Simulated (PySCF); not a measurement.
CN, charge -1, singlet, at a GFN2-xTB geometry (a state made from the parent by changing its charge) (in this run its highest filled SCF level lies above zero, so its values depend strongly on the basis, on diffuse functions most of all). Base run: PBE/cc-pVDZ run with PySCF.

Geometry (Å):
```xyz
2

C      0.0000     0.0000    -0.6462
N      0.0000     0.0000     0.5539
```
Charge -1, spin multiplicity 1.
All else is at PySCF's defaults.

Each row names what was changed in the base input (with any setting that the change needs).

```tsv
change	E (Eh)	HOMO (eV)	HOMO-LUMO gap (eV)
base	-92.72032	1.75	6.62
functional = o3lyp	-92.80285	0.98	8.00
functional = b97-1	-92.80860	0.29	9.06
functional = wb97x	-92.81002	-2.64	14.49
functional = x3lyp	-92.79518	0.26	9.13
functional = mn15	-92.72613	-0.76	11.13
functional = hse06	-92.73103	0.41	8.64
functional = scan	-92.79320	1.25	7.25
functional = pbe0; dispersion = d4	-92.72347	-0.01	9.45
functional = m062x	-92.80791	-1.41	12.06
functional = wb97m_v	-92.81280	-2.44	14.36
functional = camb3lyp	-92.79032	-1.50	12.30
functional = pbe0	-92.72290	-0.01	9.45
```

Totals shift with the method and basis; they matter in differences.
